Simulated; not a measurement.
Reaction (redistribution): `[BH2][SnH2][SiH3]` + `BC(C)[SiH2]S` → `[BH2][SnH]([CH3])[SiH3]` + `BC[SiH2]S`

Computed with an electronic-structure code on PBE0-D4/def2-TZVP structures; ΔE is electronic, products minus reactants. CCSD(T)/CBS adds triple-zeta CCSD(T) − MP2 to the extrapolated MP2 energy (def2 sets, frozen cores). Functionals use def2-TZVPP. B3LYP here is the variant with VWN-RPA as its local correlation; programs differ in this. Elements past krypton have def2 core potentials. For Sn outer-core shells are correlated without core-valence functions, which leaves a few kJ/mol of doubt a bond. One conformer a species, not always the lowest.

```tsv
level	ΔE (kJ/mol)	difference from CCSD(T)/CBS
PBE-D4	-30.3	9.4
r2SCAN-D4	-33.6	6.1
PBE0-D4	-30.9	8.8
B3LYP-D4	-35.4	4.3
ωB97X-V	-32.8	6.9
ωB97M-V	-32.8	6.9
B2PLYP	-39.5	0.2
PBE	-32.7	7.0
r2SCAN	-34.2	5.5
PBE0	-32.8	6.9
B3LYP	-39.3	0.4
HF/def2-TZVPP	-41.5	-1.8
MP2/def2-TZVPP	-40.5	-0.8
SCS-MP2/def2-TZVPP	-40.3	-0.6
CCSD/def2-TZVPP	-37.6	2.1
CCSD(T)/def2-TZVPP	-36.8	2.9
HF/def2-QZVPP	-41.8	-2.1
MP2/def2-QZVPP	-42.2	-2.5
SCS-MP2/def2-QZVPP	-42.0	-2.3
HF/CBS(def2)	-41.8	-2.1
MP2/CBS(def2)	-43.4	-3.7
CCSD/CBS(def2)	-40.5	-0.8
CCSD(T)/CBS	-39.7	0
```

Largest T1 diagnostic among the species: 0.014.

The D4 term adds +3.8 kJ/mol with B3LYP and +1.9 kJ/mol with PBE0; it sums over pairs of atoms, weighted by their polarisabilities, and B3LYP, whose exchange is more repulsive, gets the larger term.

CCSD(T)/CBS has its own doubt, a few kJ/mol and more with outer-core shells, so smaller differences from it don't rank the levels.

Wall times of runs on species here (10 to 14 atoms): PBE-D4/def2-TZVPP single point (4 runs), 2.4 to 4.1 s each; B3LYP-D4/def2-TZVPP single point (4 runs), 4.3 to 7.5 s each; MP2/def2-QZVPP single point (4 runs), 24 to 33 s each; CCSD(T)/def2-TZVPP single point (4 runs), 2 to 8.1 min each. They ran on 2 to 4 threads of various Arm Neoverse and Intel Xeon processors (where recorded). Some hosts were shared, and the program was a development build.
